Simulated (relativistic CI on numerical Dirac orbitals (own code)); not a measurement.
Radial Dirac CI calculation of U III.

Command:

```sh
python run_levels.py task.json out
```

Input:

```
atom U  Z=92  charge=2  electrons=90
nucleus A=238  rms_radius_fm=5.8571
hamiltonian dirac-coulomb  breit=on  qed=on  c_scale=1
orbitals kli  potential=per-configuration
slater_scale 1
correlation none
mixing on
grid step=0.0125 r_max=107.9
scf mixing=0.4 start=green max_iterations=20 tolerance=2e-08 node_fill=0.05
configurations
  [Rn] 5f4
  [Rn] 5f2 7s2
  [Rn] 5f2 7s 7p
end
```

Output:

```
SCF 1: [Rn] 5f4
 iter      energy (Ha)   residual   last orbital (Ha)
    1    -28007.173736   2.93e+00     -2.25856
    2    -28047.721049   1.03e+00     -1.44825
    3    -28051.037552   3.73e-01     -1.32290
    4    -28051.444043   1.47e-01     -1.41004
    5    -28051.500697   7.18e-02     -1.37929
    6    -28051.509332   1.17e-02     -1.34033
    7    -28051.510687   6.48e-03     -1.34314
    8    -28051.512392   8.20e-04     -1.34718
    9    -28051.512269   9.44e-05     -1.34679
   10    -28051.512250   1.26e-05     -1.34673
   11    -28051.512252   2.22e-07     -1.34674
   12    -28051.512252   1.92e-07     -1.34674
   13    -28051.512252   2.58e-09     -1.34674
SCF 2: [Rn] 5f2 7s2
 iter      energy (Ha)   residual   last orbital (Ha)
    1    -28012.577057   2.69e+00     -0.90825
    2    -28047.397735   1.04e+00     -0.72123
    3    -28051.100134   3.47e-01     -0.68456
    4    -28051.463229   8.28e-02     -0.70568
    5    -28051.469067   5.85e-02     -0.70211
    6    -28051.469138   5.44e-03     -0.69112
    7    -28051.469760   2.61e-03     -0.69184
    8    -28051.470341   4.69e-04     -0.69220
    9    -28051.470267   1.01e-05     -0.69211
   10    -28051.470269   3.48e-06     -0.69212
   11    -28051.470269   8.25e-07     -0.69212
   12    -28051.470269   9.90e-08     -0.69212
   13    -28051.470269   1.85e-09     -0.69212
SCF 3: [Rn] 5f2 7s 7p
 iter      energy (Ha)   residual   last orbital (Ha)
    1    -28012.550648   2.67e+00     -0.61662
    2    -28047.225313   1.04e+00     -0.51872
    3    -28050.944889   3.47e-01     -0.50222
    4    -28051.303432   7.89e-02     -0.51739
    5    -28051.308417   5.59e-02     -0.51566
    6    -28051.309063   5.14e-03     -0.51015
    7    -28051.309674   2.32e-03     -0.51062
    8    -28051.310129   3.40e-04     -0.51078
    9    -28051.310085   4.45e-06     -0.51075
   10    -28051.310084   1.28e-06     -0.51075
   11    -28051.310084   7.17e-07     -0.51075
   12    -28051.310084   6.55e-08     -0.51075
   13    -28051.310084   2.98e-09     -0.51075
orbital energies (Ha): 5p3/2 -7.5482  5d3/2 -4.2660  5d5/2 -3.9772  6s -2.2914  6p1/2 -1.6573  6p3/2 -1.3467  5f5/2 -0.6711  5f7/2 -0.6438
configuration averages (Ha): Dirac-Coulomb, Breit, QED
  5f4                         -28051.512252   37.561303   26.431512
  5f2 7s2                     -28051.470269   37.568990   26.434735
  5f2 7s 7p                   -28051.310084   37.569050   26.434048
levels: no., configuration, term, J, E (cm-1), weight
   1 5f4                    5I   4                0.0  0.92
   2 5f4                    5I   5             2399.3  0.96
   3 5f4                    5I   6             4818.1  0.95
   4 5f4                    5I   7             7151.8  0.91
   5 5f4                    5I   8             9373.4  0.82
   6 5f4                    5F   1            10782.0  0.87
   7 5f4                    5F   2            10939.2  0.70
   8 5f4                    5F   3            12564.4  0.83
   9 5f4                    5F   4            12588.0  0.27
  10 5f4                    5S   2            13516.4  0.75
  11 5f4                    3K   6            13859.5  0.93
  12 5f4                    5G   2            14678.4  0.78
  13 5f4                    3K   7            15088.2  0.50
  14 5f4                    5G   3            15118.8  0.56
lowest total energy -27987.664188 Ha
end: converged
```

Against the reference input this run has: iteration limit 20. The reference run ends at -27987.664188 Ha with Breit and QED terms. The change (iteration limit 20) leaves the energy and the levels as they were.

With so few configurations and no correlation, terms lie too far apart (by 10 to 50 % or more near neutrality), their order can be wrong, and levels of other configurations are missing. Terms and fine structure of an open d or f shell near neutrality can be off by tens of per cent either way.
